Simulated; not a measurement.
Relaxation of W(O)F4 (intended: SMILES [O]=[W]([F])([F])([F])[F]; positions of O2 and F3 exchanged). Method: PBE0/def2-TZVP with def2 ECPs, restricted as run.

Input:
```yaml
crystal:
  periodic: [false, false, false]
  atoms:
    - { symbol: W, position_ang: [0.1047, -0.0609, 0.0982] }
    - { symbol: O, position_ang: [-1.1304, 0.6464, -1.0472] }
    - { symbol: F, position_ang: [1.2321, -0.7161, 1.1458] }
    - { symbol: F, position_ang: [0.0595, 1.6673, 0.8051] }
    - { symbol: F, position_ang: [1.0449, -0.3195, -1.4961] }
    - { symbol: F, position_ang: [-1.3108, -1.2173, 0.4943] }
basis:
  gaussian: { orbitals: def2-TZVP }
hamiltonian:
  xc: pbe0
magnetization:
  spin_polarized: false
relax:
  f_tol: 0.004
  max_steps: 150
  escape_saddle: false
```

Output:

```
[...]
integrals: 0.11 GiB planned
1175 factors; their error is unknown
mean field: 0.95 GiB planned
mean field evaluation 1: about -14716.3842 eV, gradient 1.1e2 eV
mean field evaluation 2: about -14417.4677 eV, gradient 3.3e2 eV
mean field evaluation 4: about -14717.7588 eV, gradient 1.0e2 eV
mean field evaluation 8: about -14736.9560 eV, gradient 1.3e0 eV
mean field evaluation 16: about -14737.0241 eV, gradient 8.9e-4 eV
mean field -14737.02409766 eV, -541.5756464755 hartree, gradient 4.3e-5 eV, S^2 0.000000; 0 other end points of the search recorded, 0 dependent functions left out
the calculation of the forces begins
reference -14737.02412724 eV, -541.5756475622 hartree; 29, 29 occupied and 166, 166 virtual orbitals, 1175 factors
relax step   1: F+E_penalty+E_count = -14737.02409766 eV  Δ(F+E_penalty+E_count) = +0.000e0 eV  max|allowed force component| = 1.445e1 eV/Å  Δτ_max = 0.0000 Å  (33 SCF iters, accepted)
these checks for a lower state are left out or cut short: starts, cluster_reference, orbital_swaps, neighbouring_geometries, increment
integrals: 0.11 GiB planned
1175 factors; their error is unknown
mean field: 0.95 GiB planned
mean field -14739.39184992 eV, -541.6626597659 hartree, gradient 9.5e-6 eV, S^2 0.000000; 0 other end points of the search recorded, 0 dependent functions left out
the calculation of the forces begins
reference -14739.39187854 eV, -541.6626608177 hartree; 29, 29 occupied and 166, 166 virtual orbitals, 1175 factors
relax step   2: F+E_penalty+E_count = -14739.39184992 eV  Δ(F+E_penalty+E_count) = -2.368e0 eV  max|allowed force component| = 2.268e0 eV/Å  Δτ_max = 0.1946 Å  (45 SCF iters, accepted)
these checks for a lower state are left out or cut short: starts, cluster_reference, orbital_swaps, neighbouring_geometries, increment
integrals: 0.11 GiB planned
1175 factors; their error is unknown
mean field: 0.95 GiB planned
mean field evaluation 32: about -14739.5309 eV, gradient 1.0e0 eV
mean field -14739.60558687 eV, -541.6705144540 hartree, gradient 2.4e-5 eV, S^2 0.000000; 0 other end points of the search recorded, 0 dependent functions left out
the calculation of the forces begins
reference -14739.60561580 eV, -541.6705155169 hartree; 29, 29 occupied and 166, 166 virtual orbitals, 1175 factors
relax step   3: F+E_penalty+E_count = -14739.60558687 eV  Δ(F+E_penalty+E_count) = -2.137e-1 eV  max|allowed force component| = 3.559e-1 eV/Å  Δτ_max = 0.0629 Å  (38 SCF iters, accepted)
these checks for a lower state are left out or cut short: starts, cluster_reference, orbital_swaps, neighbouring_geometries, increment
integrals: 0.11 GiB planned
1175 factors; their error is unknown
mean field: 0.95 GiB planned
mean field -14739.61922633 eV, -541.6710156949 hartree, gradient 7.7e-6 eV, S^2 0.000000; 0 other end points of the search recorded, 0 dependent functions left out
the calculation of the forces begins
reference -14739.61925538 eV, -541.6710167624 hartree; 29, 29 occupied and 166, 166 virtual orbitals, 1175 factors
relax step   4: F+E_penalty+E_count = -14739.61922633 eV  Δ(F+E_penalty+E_count) = -1.364e-2 eV  max|allowed force component| = 9.541e-2 eV/Å  Δτ_max = 0.0148 Å  (34 SCF iters, accepted)
these checks for a lower state are left out or cut short: starts, cluster_reference, orbital_swaps, neighbouring_geometries, increment
integrals: 0.11 GiB planned
1175 factors; their error is unknown
mean field: 0.95 GiB planned
mean field -14739.61936292 eV, -541.6710207145 hartree, gradient 2.5e-5 eV, S^2 0.000000; 0 other end points of the search recorded, 0 dependent functions left out
the calculation of the forces begins
reference -14739.61939197 eV, -541.6710217821 hartree; 29, 29 occupied and 166, 166 virtual orbitals, 1175 factors
relax step   5: F+E_penalty+E_count = -14739.61936292 eV  Δ(F+E_penalty+E_count) = -1.366e-4 eV  max|allowed force component| = 2.401e-2 eV/Å  Δτ_max = 0.0040 Å  (36 SCF iters, accepted)
these checks for a lower state are left out or cut short: starts, cluster_reference, orbital_swaps, neighbouring_geometries, increment
integrals: 0.11 GiB planned
1175 factors; their error is unknown
mean field: 0.95 GiB planned
mean field -14739.61937869 eV, -541.6710212941 hartree, gradient 2.6e-5 eV, S^2 0.000000; 0 other end points of the search recorded, 0 dependent functions left out
the calculation of the forces begins
reference -14739.61940775 eV, -541.6710223619 hartree; 29, 29 occupied and 166, 166 virtual orbitals, 1175 factors
relax step   6: F+E_penalty+E_count = -14739.61937869 eV  Δ(F+E_penalty+E_count) = -1.577e-5 eV  max|allowed force component| = 9.899e-4 eV/Å  Δτ_max = 0.0011 Å  (36 SCF iters, accepted)
integrals: 0.11 GiB planned
1175 factors; their error is unknown
mean field: 0.95 GiB planned
mean field evaluation 64: about -14732.2223 eV, gradient 6.5e1 eV
mean field -14739.61937869 eV, -541.6710212941 hartree, gradient 4.0e-5 eV, S^2 0.000000; 1 other end points of the search recorded, 0 dependent functions left out
the calculation of the forces begins
reference -14739.61940775 eV, -541.6710223619 hartree; 29, 29 occupied and 166, 166 virtual orbitals, 1175 factors
Total energy: -14739.61940775 eV, -541.6710223619 hartree
Atom 0 at    -0.073280     0.042140    -0.067831 Å, force     0.000740    -0.000674     0.000674 eV/Å
Atom 1 at    -1.220151     0.702118    -1.130297 Å, force     0.000860    -0.000393     0.000771 eV/Å
Atom 2 at     1.222843    -0.703619     1.132535 Å, force    -0.000634     0.000510    -0.000622 eV/Å
Atom 3 at     0.146628     1.584834     0.881964 Å, force    -0.000393    -0.000697    -0.000696 eV/Å
Atom 4 at     1.118295    -0.376176    -1.385245 Å, force    -0.000990     0.000328     0.000529 eV/Å
Atom 5 at    -1.194336    -1.249397     0.568974 Å, force     0.000417     0.000926    -0.000656 eV/Å
Dipole moment:    -0.087779     0.050462    -0.081168 e Å
```

Vibrations at the relaxed geometry, end of the output:

```
mean field -14739.61935443 eV, -541.6710204024 hartree, gradient 2.9e-6 eV, S^2 0.000000; 0 other end points of the search recorded, 0 dependent functions left out
the calculation of the forces begins
reference -14739.61938348 eV, -541.6710214702 hartree; 29, 29 occupied and 166, 166 virtual orbitals, 1175 factors
Total energy: -14739.61940265 eV, -541.6710221745 hartree
Atom 0 at    -0.073280     0.042140    -0.067831 Å, force     0.001293    -0.000628     0.000774 eV/Å
Atom 1 at    -1.220151     0.702118    -1.130297 Å, force     0.000759    -0.000430     0.000812 eV/Å
Atom 2 at     1.222843    -0.703619     1.132535 Å, force    -0.000838     0.000373    -0.000680 eV/Å
Atom 3 at     0.146628     1.584834     0.881964 Å, force    -0.000470    -0.000633    -0.000871 eV/Å
Atom 4 at     1.118296    -0.376176    -1.385245 Å, force    -0.000981     0.000494     0.000498 eV/Å
Atom 5 at    -1.194336    -1.249397     0.568975 Å, force     0.000238     0.000823    -0.000532 eV/Å
Dipole moment:    -0.087773     0.050464    -0.081167 e Å
Vibrations: 90.06 90.22 218.64 218.67 294.75 343.94 343.98 618.22 731.28 731.33 738.76 1059.43 cm⁻¹, zero-point energy 0.339671 eV
```

Outcome: the intended bonds are there; minimum. Spin–orbit coupling is left out, which matters for heavy atoms. Another start of this set ends 21.1 kcal/mol lower at this level (same bonds; that end against this one: F–W 1.85 against 1.82/1.92 Å; sorted bond angles differing by up to 75°; C4v). Bonds are judged by distance (1.2 times the sum of covalent radii, 1.32 for bridging hydrogen, 1.5 where pieces are held stiffly; atoms across a flat four-ring of two O, N, S or halogen bridges, and doubly bridged s-block atoms, are not joined).
